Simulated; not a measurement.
`[CH3][Al-]([PH3+])([Cl])[Cl]`, charge 0, multiplicity 1.

Question: Give a relaxed structure at PBE0-D4/def2-TZVP. (An estimate is asked.)

Answer: Computed: 
Z-matrix (Å, degrees):
```
C
Al 1 1.940
H 1 1.093 2 111.9
H 1 1.093 2 111.9 3 -121.9
H 1 1.095 2 110.0 3 119.0
P 2 2.518 1 107.4 3 60.9
Cl 2 2.130 1 118.9 3 167.0
Cl 2 2.130 1 118.9 3 -45.2
H 6 1.407 2 113.1 1 -179.5
H 6 1.409 2 120.6 1 -61.8
H 6 1.409 2 120.5 1 63.0
```
Point group Cs.
This is one stationary point; other conformers may exist.

Wall time of a run on this molecule: PBE0-D4/def2-TZVP vibrational analysis, 3.2 min. It ran on 4 threads of Arm Neoverse V2. Shared host; development build.
